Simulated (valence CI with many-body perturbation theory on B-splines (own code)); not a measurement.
Lv CII: E2, M1, M2 decay

Computed by configuration interaction combined with many-body perturbation theory (CI+MBPT): five valence electrons over a frozen Dirac-Fock core [Ne], a basis of 9 s, 9 p, 8 d, 6 f, 3 g, 1 h functions for each j, with the one-electron correlation potential Σ1, the two-electron term Σ2, the three-electron term Σ3, Breit, model QED; selected CI, second order for the rest (own B-spline code, finite nucleus).

The last digits are not significant, and no measured levels were compared; by estimate large intervals hold to a few tenths of a per cent, small ones and those within an open d or f shell to about a per cent. Among the levels kept, up to 630 cm⁻¹ of a level comes from second order outside the variational space, and about a tenth of that is noise between levels of different J, which matters for small intervals. The start configuration was taken from a lighter ion of the sequence.

Lines 1 to 28 of 28 in falling wavelength, among levels below 5330.6 eV, chosen from the decays that carry over 1 % of a level's rate. Wavelengths and rates use the calculated energies. Electric multipoles are in the length gauge, E1 and E2 with the static RPA response of the core. Weak lines are less certain than strong ones. Lines between different terms over intervals too small for the method are left out, as are lines whose strength nearly cancels.

Levels are named by their leading jj configuration (3d3/2^4 stands for four electrons in 3d with j = 3/2), which in mixed levels can hold well under half, so a name can repeat and another be missing. Letters in brackets count levels of one name in rising energy.

| λ vac (nm) | Upper | Lower | Type | A (s⁻¹) | Branch % |
| --- | --- | --- | --- | --- | --- |
| 2.024 | (3s 3p1/2^2 3p3/2 3d5/2) J=9/2 | (3s 3p1/2^2 3p3/2 3d3/2) J=7/2 | M1 | 1.34e+09 | 1.3 |
| 1.936 | (3s^2 3p1/2 3p3/2 3d5/2) J=9/2 | (3s^2 3p1/2 3p3/2 3d3/2) J=7/2 | M1 | 1.45e+09 | 3.5 |
| 0.3435 | (3s^2 3p1/2 3p3/2 3d5/2) J=7/2 [a] | (3s^2 3p1/2^2 3d5/2) J=5/2 | M1 | 2.10e+11 | 92.2 |
| 0.3435 | (3s^2 3p1/2 3p3/2 3d5/2) J=7/2 [a] | (3s^2 3p1/2^2 3d5/2) J=5/2 | E2 | 5.33e+09 | 2.3 |
| 0.3418 | (3s^2 3p1/2 3p3/2 3d5/2) J=9/2 | (3s^2 3p1/2^2 3d5/2) J=5/2 | E2 | 3.95e+10 | 96.0 |
| 0.3414 | (3s^2 3p1/2 3p3/2 3d3/2) J=5/2 [a] | (3s^2 3p1/2^2 3d3/2) J=3/2 | M1 | 1.15e+11 | 43.7 |
| 0.3414 | (3s^2 3p1/2 3p3/2 3d3/2) J=5/2 [a] | (3s^2 3p1/2^2 3d3/2) J=3/2 | E2 | 2.00e+10 | 7.6 |
| 0.3412 | (3s^2 3p1/2 3p3/2 3d5/2) J=3/2 [a] | (3s^2 3p1/2^2 3d5/2) J=5/2 | M1 | 1.22e+11 | 3.5 |
| 0.3406 | (3s^2 3p1/2 3p3/2 3d5/2) J=5/2 [a] | (3s^2 3p1/2^2 3d5/2) J=5/2 | M1 | 1.28e+11 | 4.1 |
| 0.3405 | (3s^2 3p1/2 3p3/2 3d3/2) J=1/2 [a] | (3s^2 3p1/2^2 3d3/2) J=3/2 | M1 | 2.21e+11 | 16.1 |
| 0.3403 | (3s^2 3p1/2 3p3/2^2) J=3/2 | (3s^2 3p1/2^2 3p3/2) J=3/2 | M1 | 3.60e+11 | 94.4 |
| 0.3403 | (3s^2 3p1/2 3p3/2^2) J=3/2 | (3s^2 3p1/2^2 3p3/2) J=3/2 | E2 | 2.09e+10 | 5.5 |
| 0.3397 | (3s^2 3p1/2 3p3/2 3d3/2) J=7/2 | (3s^2 3p1/2^2 3d3/2) J=3/2 | E2 | 4.39e+10 | 83.0 |
| 0.3388 | (3s^2 3p1/2 3p3/2^2) J=5/2 | (3s^2 3p1/2^2 3p3/2) J=3/2 | E2 | 7.36e+10 | 27.8 |
| 0.3388 | (3s^2 3p1/2 3p3/2^2) J=5/2 | (3s^2 3p1/2^2 3p3/2) J=3/2 | M1 | 6.00e+10 | 22.7 |
| 0.3384 | (3s^2 3p1/2 3p3/2 3d5/2) J=5/2 [b] | (3s^2 3p1/2^2 3d5/2) J=5/2 | M1 | 1.11e+11 | 1.4 |
| 0.3361 | (3s^2 3p1/2 3p3/2^2) J=1/2 | (3s^2 3p1/2^2 3p3/2) J=3/2 | M1 | 1.85e+11 | 72.3 |
| 0.3361 | (3s^2 3p1/2 3p3/2^2) J=1/2 | (3s^2 3p1/2^2 3p3/2) J=3/2 | E2 | 5.40e+10 | 21.2 |
| 0.3360 | (3s^2 3p1/2 3p3/2 3d5/2) J=3/2 [b] | (3s^2 3p1/2^2 3d5/2) J=5/2 | M1 | 1.19e+11 | 2.3 |
| 0.3140 | (3s 3p1/2^2 3p3/2 3d5/2) J=9/2 | (3s^2 3p1/2^2 3d5/2) J=5/2 | M2 | 1.90e+09 | 1.8 |
| 0.2822 | (3s 3p1/2^2 3p3/2 3d3/2) J=5/2 [a] | (3s^2 3p1/2^2 3p3/2) J=3/2 | E2 | 5.37e+10 | 5.2 |
| 0.2814 | (3s 3p1/2^2 3d3/2^2) J=3/2 | (3s^2 3p1/2^2 3d3/2) J=3/2 | E2 | 4.78e+10 | 19.7 |
| 0.2809 | (3s 3p1/2^2 3p3/2 3d3/2) J=7/2 | (3s^2 3p1/2^2 3p3/2) J=3/2 | E2 | 8.82e+10 | 17.3 |
| 0.2802 | (3s 3p1/2^2 3d3/2^2) J=5/2 | (3s^2 3p1/2^2 3d3/2) J=3/2 | E2 | 1.77e+11 | 28.5 |
| 0.2776 | (3s 3p1/2^2 3d3/2^2) J=1/2 | (3s^2 3p1/2^2 3d3/2) J=3/2 | E2 | 1.31e+11 | 37.0 |
| 0.2444 | (3s 3p1/2^2 3p3/2 3d5/2) J=7/2 [a] | (3s^2 3p1/2^2 3p3/2) J=3/2 | E2 | 1.66e+11 | 2.2 |
| 0.2439 | (3s 3p1/2^2 3p3/2 3d5/2) J=3/2 [a] | (3s^2 3p1/2^2 3p3/2) J=3/2 | E2 | 3.33e+11 | 1.6 |
| 0.2420 | (3s 3p1/2^2 3p3/2 3d5/2) J=1/2 | (3s^2 3p1/2^2 3p3/2) J=3/2 | E2 | 3.20e+11 | 6.0 |

Cost: the calculation behind this took 2.7 min on one thread of Arm Neoverse V1. The host was shared, so the time is rough.
